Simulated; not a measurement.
Reaction (ligand exchange at the Si–C bond): `C=C[SiH2]S` + `O[SiH2][SiH3]` → `[SiH3][SiH2]O[SiH2]S` + ethylene

Gas-phase electronic energies from the program, PBE0-D4/def2-TZVP geometries. CCSD(T)/CBS adds triple-zeta CCSD(T) − MP2 to the extrapolated MP2 energy (def2 sets, frozen cores). This one scheme is used for every species. Functionals use def2-TZVPP. B3LYP here is the variant with VWN-RPA as its local correlation; programs differ in this. One conformer a species, not always the lowest.

```csv
level,ΔE (kJ/mol),difference from CCSD(T)/CBS
PBE-D4,-101.1,13.4
r2SCAN-D4,-111.8,2.7
PBE0-D4,-106.4,8.1
B3LYP-D4,-118.0,-3.5
ωB97X-V,-113.6,0.9
ωB97M-V,-113.7,0.8
B2PLYP,-113.7,0.8
PBE,-96.6,17.9
r2SCAN,-110.3,4.2
PBE0,-102.0,12.5
B3LYP,-110.9,3.6
HF/def2-TZVPP,-126.6,-12.1
MP2/def2-TZVPP,-113.8,0.7
SCS-MP2/def2-TZVPP,-116.5,-2.0
CCSD/def2-TZVPP,-116.1,-1.6
CCSD(T)/def2-TZVPP,-114.1,0.4
HF/def2-QZVPP,-128.0,-13.5
MP2/def2-QZVPP,-114.6,-0.1
SCS-MP2/def2-QZVPP,-117.1,-2.6
HF/CBS(def2),-128.2,-13.7
MP2/CBS(def2),-114.3,0.2
CCSD/CBS(def2),-116.5,-2.0
CCSD(T)/CBS,-114.5,0
```

Largest T1 diagnostic among the species: 0.012.

The D4 term adds −7.1 kJ/mol with B3LYP and −4.4 kJ/mol with PBE0; it sums over pairs of atoms, weighted by their polarisabilities, and B3LYP, whose exchange is more repulsive, gets the larger term. In def2-TZVPP, CCSD(T) changes the Hartree–Fock value by +12.5 kJ/mol (the triples alone add +2.0 kJ/mol) and MP2 changes it by +12.8 kJ/mol.

CCSD(T)/CBS has its own doubt, a few kJ/mol and more with outer-core shells, so smaller differences from it don't rank the levels.

Wall times of runs on species here (6 to 13 atoms): PBE-D4/def2-TZVPP single point (4 runs), 0.65 to 4 s each on 2 to 4 threads; CCSD(T)/def2-QZVPP single point, 7 s on one NVIDIA H100 GPU, with 2 threads; wB97M-V/def2-TZVPP single point (4 runs), 2 to 21 s each on 2 to 4 threads; PBE0-D4/def2-TZVP vibrational analysis (3 runs), 12 s to 3.6 min each on 2 threads. They ran on AMD EPYC 7R13 or Arm Neoverse V1. The hosts and some GPUs were shared, and the program was a development build.
